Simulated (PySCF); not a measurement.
Identify the unknown among the candidates.

All candidates are C11H9N.

| technique | computed result |
| --- | --- |
| 13C NMR | chemical shifts (computed TMS as zero) by class: 154.8 (1 C), 154.5 (1 C), 145.3 (1 C), 143.0 (1 C), 140.6 (1 C), 134.7 (2 C), 133.6 (2 C), 133.4 (1 C), 128.3 (1 C) ppm [GIAO PBE0/pcSseg-1] |
| 1H NMR | chemical shifts (computed TMS as zero) by class: 9.12 (1 H), 9.00 (1 H), 8.02 (1 H), 7.81 (2 H), 7.81 (2 H), 7.72 (1 H), 7.53 (1 H) ppm [GIAO PBE0/pcSseg-1] |
| NMR, other nuclei | isotropic shieldings of nuclei other than C and H, by class: -94 (1 N) ppm [GIAO PBE0/pcSseg-1] |
| Rotational structure | rotational constants A, B, C: 2.939, 0.558, 0.489 GHz [GFN2-xTB] |
| Dipole | 2.33 D [PBE0/pcSseg-1] |

The electronic properties come from PySCF, for the isolated species, density fitting. Levels stand in brackets. Isolated species at its GFN2-xTB geometry (one conformer only). Each NMR value is the plain mean over a class of atoms that symmetry, rotation or inversion makes alike.

Task: Which candidate is it?
A. `c1ccc(-c2ccccn2)cc1`
B. `c1ccc(-c2cccnc2)cc1`
C. `c1ccc(-c2ccncc2)cc1`

Result: B. It is `c1ccc(-c2cccnc2)cc1`. Numbering: `[cH:1]1[cH:2][cH:3][c:4](-[c:5]2[cH:6][cH:7][cH:8][n:9][cH:10]2)[cH:11][cH:12]1`. Its formula, C11H9N, gives 8 degrees of unsaturation: 2 rings and 6 π bonds in the structure found (Kekulé form). 11 carbons fall into 9 classes; from least to most shielded: aromatic CH next to a ring nitrogen [C10] (154.8 ppm), aromatic CH next to a ring nitrogen [C8] (154.5 ppm), substituted aromatic carbon [C4] (145.3 ppm), substituted aromatic carbon [C5] (143.0 ppm), aromatic CH carbon [C6] (140.6 ppm), aromatic CH carbon [C2/C12] (134.7 ppm, 2 C), aromatic CH carbon [C3/C11] (133.6 ppm, 2 C), aromatic CH carbon [C1] (133.4 ppm), aromatic CH carbon [C7] (128.3 ppm). Hydrogen classes from least to most shielded: 1 H on an aromatic CH next to a ring nitrogen, C10 (9.12 ppm), 1 H on an aromatic CH next to a ring nitrogen, C8 (9.00 ppm), 1 H on an aromatic CH carbon, C6 (8.02 ppm), 2 H on the meta carbons, C2/C12 (7.81 ppm), 2 H on the ortho carbons, C3/C11 (7.81 ppm), 1 H on the para carbon, C1 (7.72 ppm), 1 H on an aromatic CH carbon, C7 (7.53 ppm). The other shieldings belong to: -94 ppm, pyridine-type nitrogen [N9]. The optimised geometry has point group C1 and is an asymmetric top.

The others, at the same levels:
- `c1ccc(-c2ccccn2)cc1` fails: its computed 13C shifts are 159.8 (1 C), 155.4 (1 C), 142.8 (1 C), 141.7 (1 C), 135.6 (1 C), 134.1 (2 C), 131.7 (2 C), 126.9 (1 C), 122.1 (1 C) ppm, 1H shifts are 9.03 (1 H), 8.99 (2 H), 8.17 (1 H), 8.02 (1 H), 7.77 (2 H), 7.66 (1 H), 7.30 (1 H) ppm and dipole moment is 1.77 D (against 2.33 D).
- `c1ccc(-c2ccncc2)cc1` fails: it has 7 carbon classes against 9; its computed 13C shifts are 156.3 (2 C), 155.9 (1 C), 146.8 (1 C), 134.7 (2 C), 134.3 (1 C), 133.7 (2 C), 127.2 (2 C) ppm, 1H shifts are 9.06 (2 H), 7.84 (2 H), 7.82 (2 H), 7.76 (1 H), 7.51 (2 H) ppm and dipole moment is 2.72 D (against 2.33 D).

Each candidate is one conformer, not necessarily the lowest. The conformers computed, where there is a choice (atom-mapped SMILES and torsion angles):
- `[cH:1]1[cH:2][cH:3][c:4](-[c:5]2[cH:6][cH:7][cH:8][n:9][cH:10]2)[cH:11][cH:12]1`: C3–C4–C5–C6 -139°
- `[cH:1]1[cH:2][cH:3][c:4](-[c:5]2[cH:6][cH:7][cH:8][cH:9][n:10]2)[cH:11][cH:12]1`: C3–C4–C5–C6 0°
- `[cH:1]1[cH:2][cH:3][c:4](-[c:5]2[cH:6][cH:7][n:8][cH:9][cH:10]2)[cH:11][cH:12]1`: C3–C4–C5–C6 -139°

Run times: 3 timed runs behind this (PBE0/pcSseg-1 NMR shielding; inputs of 21 atoms) needed 39 to 57 s of wall time each, on one thread (processor not recorded).
